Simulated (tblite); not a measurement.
Compound: C₆H₁₀NOP.
Numbering: `[CH2:1]=[CH:2][CH2:3][P:4]([CH2:5][OH:6])[CH2:7][C:8]#[N:9]` (hydrogens: H10, H11 on C1; H12 on C2; H13, H14 on C3; H15, H16 on C5; H17 on O6; H18, H19 on C7)

Computed geometry: GFN2-xTB, gas phase.

Q: List the bond lengths, angles and torsions at this level.

A: 
```json
{"bond": "C1=C2", "length (bohr)": "2.497"}
{"bond": "C2–C3", "length (bohr)": "2.814"}
{"bond": "C3–P4", "length (bohr)": "3.534"}
{"bond": "P4–C5", "length (bohr)": "3.550"}
{"bond": "C5–O6", "length (bohr)": "2.655"}
{"bond": "P4–C7", "length (bohr)": "3.556"}
{"bond": "C7–C8", "length (bohr)": "2.706"}
{"bond": "C8≡N9", "length (bohr)": "2.162"}
{"bond": "C1–H10", "length (bohr)": "2.038"}
{"bond": "C1–H11", "length (bohr)": "2.034"}
{"bond": "C2–H12", "length (bohr)": "2.045"}
{"bond": "C3–H13, C3–H14", "length (bohr)": "2.067"}
{"bond": "C5–H15, C5–H16", "length (bohr)": "2.074"}
{"bond": "O6–H17", "length (bohr)": "1.821"}
{"bond": "C7–H18, C7–H19", "length (bohr)": "2.068"}
```

Bonds in one row agree within 0.02 bohr and their mean is given. A selection of angles:
```json
{"angle": "C2–C1–H10", "degrees": "121.9"}
{"angle": "C2–C1–H11", "degrees": "121.9"}
{"angle": "H10–C1–H11", "degrees": "116.1"}
{"angle": "C1–C2–C3", "degrees": "124.3"}
{"angle": "C1–C2–H12", "degrees": "120.3"}
{"angle": "C3–C2–H12", "degrees": "115.4"}
{"angle": "C2–C3–P4", "degrees": "110.4"}
{"angle": "C2–C3–H13", "degrees": "110.6"}
{"angle": "P4–C3–H13", "degrees": "105.4"}
{"angle": "P4–C3–H14", "degrees": "110.1"}
{"angle": "H13–C3–H14", "degrees": "108.9"}
{"angle": "C3–P4–C5", "degrees": "97.2"}
{"angle": "C3–P4–C7", "degrees": "97.2"}
{"angle": "C5–P4–C7", "degrees": "96.8"}
{"angle": "P4–C5–O6", "degrees": "110.2"}
{"angle": "P4–C5–H15", "degrees": "109.0"}
{"angle": "P4–C5–H16", "degrees": "110.8"}
{"angle": "O6–C5–H15", "degrees": "111.8"}
{"angle": "O6–C5–H16", "degrees": "106.2"}
{"angle": "H15–C5–H16", "degrees": "108.7"}
{"angle": "C5–O6–H17", "degrees": "109.1"}
{"angle": "P4–C7–C8", "degrees": "109.6"}
{"angle": "P4–C7–H18", "degrees": "107.9"}
{"angle": "P4–C7–H19", "degrees": "110.5"}
{"angle": "C8–C7–H18", "degrees": "109.6"}
{"angle": "H18–C7–H19", "degrees": "109.5"}
{"angle": "C7–C8–N9", "degrees": "178.5"}
```

Dihedral angles: C1–C2–C3–P4 -113° (anticlinal); C2–C3–P4–C5 175° (antiperiplanar); C3–P4–C5–O6 74° (synclinal); C3–P4–C7–C8 169° (antiperiplanar); H17–O6–C5–P4 68° (synclinal). The mirror-image conformer, all signs reversed, is as good.

Of the pairs four or more bonds apart, C8···H15 is among the closest relative to their van der Waals radii: 2.87 Å, 99 % of the sum of Bondi's values. P4 (phosphine phosphorus) is pyramidal (angles 97.2°, 97.2° and 96.8°, sum 291.3°, 0.94 Å off the plane of its three neighbours). The C–C distances run from 1.321 Å (C1=C2, drawn double) to 1.489 Å (C2–C3, drawn single), a spread of 0.168 Å.

Point group: C1 (no symmetry element, even within 0.4 Å). Its GFN2-xTB frequencies are all real (lowest 42 cm⁻¹). One conformer, not necessarily the lowest (C1–C2–C3–P4 -113°, C2–C3–P4–C5 175°, C3–P4–C5–O6 74°, P4–C5–O6–H 68°, C3–P4–C7–C8 169°).

Time: 0.66 s of wall time. Hardware: one thread, Arm Neoverse V1 (aarch64), shared host with 32 logical CPUs at a one-minute load of 25. This is the geometry optimisation.
